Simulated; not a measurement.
Isoelectronic series with 5 electrons, each ion in its NIST ground configuration. All-electron calculation, scalar-relativistic Kohn-Sham, PBEsol, spin-polarised, spherical densities, point nucleus; open shells are filled with parallel spins first (spin-orbit coupling, left out, can overturn this in heavy ions). Program: a radial shooting solver on a logarithmic mesh with Libxc functionals. Total energies (hartree) and orbital eigenvalues (hartree) (* marks an orbital that is empty in some or all of the ions):

ion     configuration  E (hartree)   3s down*     3s up*   2p down*      2p up    2s down      2s up
Cf93+    [He] 2s2 2p1  -15251.6219  -577.0218  -577.7030  -1196.884  -1199.318  -1375.590  -1377.799
Fm95+    [He] 2s2 2p1  -16028.1736  -606.9585  -607.6678  -1251.839  -1254.330  -1450.147  -1452.422
No97+    [He] 2s2 2p1  -16838.4901  -638.1780  -638.9172  -1308.278  -1310.828  -1528.339  -1530.683
Rf99+    [He] 2s2 2p1  -17685.0084  -670.7678  -671.5388  -1366.226  -1368.834  -1610.458  -1612.873
Sg101+   [He] 2s2 2p1  -18570.5352  -704.8280  -705.6328  -1425.704  -1428.373  -1696.841  -1699.328
Hs103+   [He] 2s2 2p1  -19498.3313  -740.4742  -741.3155  -1486.738  -1489.468  -1787.880  -1790.441
Ds105+   [He] 2s2 2p1  -20472.2213  -777.8417  -778.7220  -1549.353  -1552.144  -1884.034  -1886.672

Cost: 7 timed runs behind this took 0.09 to 3.6 s of wall time each (median 0.1 s), on one thread of Intel Xeon Platinum 8375C. The hosts were shared with other jobs, which can slow a run.
